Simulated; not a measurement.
Ts I, 117 electrons, occupied as [Rn] 5f14 6d9 7s2 7p5 7d1 (a chosen configuration; the ground configuration is not known).

Method: Dirac Kohn-Sham, LDA (Slater exchange, Perdew-Wang correlation), spin-unpolarised, spherical densities, finite nucleus; open shells are shared between the two j in proportion to 2j + 1; Fermi nuclear charge, rms radius 6.13 fm (estimated from 0.836 A^(1/3) + 0.57 fm); computed with a radial shooting solver on a logarithmic mesh with Libxc functionals.

Energy parts (eV):
total: -1455785.53
kinetic: 2196130.52
electron-nucleus: -4139931.09
Hartree: 508263.20
exchange-correlation: -20248.17

Orbitals (lengths in bohr, moments of r in powers of bohr):
1s1/2: occ. 2; eigenvalue (eV) -216054.6; <r^4> 4.676e-08
2s1/2: occ. 2; eigenvalue (eV) -44918.24; <r^4> 5.399e-06
2p1/2: occ. 2; eigenvalue (eV) -44022.11; <r^4> 2.689e-06
2p3/2: occ. 4; eigenvalue (eV) -30012.08; <r^4> 9.596e-06
3s1/2: occ. 2; eigenvalue (eV) -12177.97; <r^4> 0.0001976
3p1/2: occ. 2; eigenvalue (eV) -11688.06; <r^4> 0.0001554
3p3/2: occ. 4; eigenvalue (eV) -8273.902; <r^4> 0.0003870
3d3/2: occ. 4; eigenvalue (eV) -7453.719; <r^4> 0.0002302
3d5/2: occ. 6; eigenvalue (eV) -6906.084; <r^4> 0.0002868
4s1/2: occ. 2; eigenvalue (eV) -3572.040; <r^4> 0.003693
4p1/2: occ. 2; eigenvalue (eV) -3320.269; <r^4> 0.003481
4p3/2: occ. 4; eigenvalue (eV) -2332.640; <r^4> 0.007571
4d3/2: occ. 4; eigenvalue (eV) -1929.636; <r^4> 0.007040
4d5/2: occ. 6; eigenvalue (eV) -1778.681; <r^4> 0.008406
4f5/2: occ. 6; eigenvalue (eV) -1251.412; <r^4> 0.006621
4f7/2: occ. 8; eigenvalue (eV) -1206.334; <r^4> 0.007187
5s1/2: occ. 2; eigenvalue (eV) -983.6922; <r^4> 0.05154
5p1/2: occ. 2; eigenvalue (eV) -866.4382; <r^4> 0.05479
5p3/2: occ. 4; eigenvalue (eV) -572.9961; <r^4> 0.1168
5d3/2: occ. 4; eigenvalue (eV) -399.4314; <r^4> 0.1476
5d5/2: occ. 6; eigenvalue (eV) -359.3948; <r^4> 0.1770
5f5/2: occ. 6; eigenvalue (eV) -151.4662; <r^4> 0.3134
5f7/2: occ. 8; eigenvalue (eV) -142.2890; <r^4> 0.3440
6s1/2: occ. 2; eigenvalue (eV) -212.1442; <r^4> 0.7886
6p1/2: occ. 2; eigenvalue (eV) -166.5051; <r^4> 0.9811
6p3/2: occ. 4; eigenvalue (eV) -97.3934; <r^4> 2.360
6d3/2: occ. 3.6; eigenvalue (eV) -41.8715; <r^4> 5.354
6d5/2: occ. 5.4; eigenvalue (eV) -35.3305; <r^4> 6.908
7s1/2: occ. 2; eigenvalue (eV) -30.0642; <r^4> 20.35
7p1/2: occ. 1.66667; eigenvalue (eV) -17.9504; <r^4> 37.09
7p3/2: occ. 3.33333; eigenvalue (eV) -8.6614; <r^4> 130.9
7d3/2: occ. 0.4; eigenvalue (eV) -0.8000; <r^4> 5911
7d5/2: occ. 0.6; eigenvalue (eV) -0.6632; <r^4> 8898

The highest occupied level is 7d5/2 at -0.663 eV. The electron density at the nucleus is 5.524e+07 e/bohr^3. The density falls to 0.001 e/bohr^3 at r = 4.95 bohr.

Time and hardware: the run behind this needed 0.32 s on one thread of Arm Neoverse N1. The host was shared with other jobs.
